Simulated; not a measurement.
Task: The nobelium ion No11+ is in [Hg] 5f7 6p4. Method: scalar-relativistic Kohn-Sham, LDA (Slater exchange, Perdew-Wang correlation), spin-polarised, spherical densities, finite nucleus; Fermi nuclear charge, rms radius of each element as measured or else 0.836 A^(1/3) + 0.57 fm; computed with a radial shooting solver on a logarithmic mesh with Libxc functionals. Open shells are filled with parallel spins first. One electron is removed from 5d, 6p, 5f, 6s in turn, with full relaxation. Which removal costs least, and what does each cost?

Result: 6p 196.04 eV; 5f 210.74 eV; 6s 248.31 eV; 5d 356.09 eV. The 6p electron leaves first.

Run times: 5 timed runs behind this needed 0.23 to 0.24 s of wall time each (median 0.24 s), on one thread (processor not recorded).
